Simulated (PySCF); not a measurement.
Removal energies of Fr⁵⁹⁺ from EOM-IP-GCCSD

Reference: closed-shell Fr⁵⁹⁺, [Ar] 3d10; one electron is removed. Calculated with PySCF 2.14, two-component X2C-1e with screened spin-orbit coupling, an uncontracted even-tempered set (17 s from 6.3 bohr⁻², ratio 2.6; 15 p from 8.2 bohr⁻², ratio 2.6; 10 d from 8.2 bohr⁻², ratio 2.6; 5 f from 8.4 bohr⁻², ratio 2.8); frozen [Ar]; the 96 highest virtual spinors dropped; of the others 70 kept and the rest restored at second order. No Breit or QED terms. Binding energies in eV.

| level | Koopmans | second order | EOM-CCSD |
| --- | --- | --- | --- |
| 3d3/2 | 6521.8 | 6521.1 | 6521.2 |
| 3d5/2 | 6373.2 | 6372.7 | 6372.8 |

For comparison, the ionisation energy of Fr⁵⁹⁺ is 6365 ± 7 eV (theoretical estimate listed by NIST; NIST Atomic Spectra Database, ionization energies).

The PySCF run behind this took 2.6 s of wall time on one thread of Arm Neoverse V2. The host was shared with other jobs. Work shared with other runs, such as the integrals, isn't counted.
